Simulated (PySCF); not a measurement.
# How methods differ on the ionisation energy of Ra⁴²⁺

Ra⁴²⁺ [Kr] 4d10 (1S) → Ra⁴³⁺ [Kr] 4d9 (2D), as a difference of total energies. All numbers are calculated (PySCF 2.14, the spin-free X2C one-electron Hamiltonian (Gaussian nucleus), in an even-tempered Gaussian basis (18 s from 4.7 bohr⁻², ratio 2.5; 14 p from 6.1 bohr⁻², ratio 2.5; 9 d from 6.1 bohr⁻², ratio 2.5; 4 f from 31 bohr⁻², ratio 2.7; 3 g from 47 bohr⁻², ratio 2.7)). Correlated levels: outer shells: [Ar] 3d10 frozen; virtual orbitals above 40 to 60 times the deepest correlated orbital energy dropped. The calculations carry no spin-orbit coupling.

```csv
method,ionisation energy (eV)
UHF,2225.6
LDA,2225.5
PBE,2225.5
PBE0,2226.1
r2SCAN,2226.7
MP2 (outer shells),2226.1
SCS-MP2 (outer shells),2226.0
```

A first-order spin-orbit estimate (lowest level to lowest level, LS coupling) adds -16.849 eV.

Breit and QED terms and the two-electron picture change are absent.

For comparison: 2208 ± 4 eV (theoretical estimate listed by NIST; NIST Atomic Spectra Database, ionization energies).
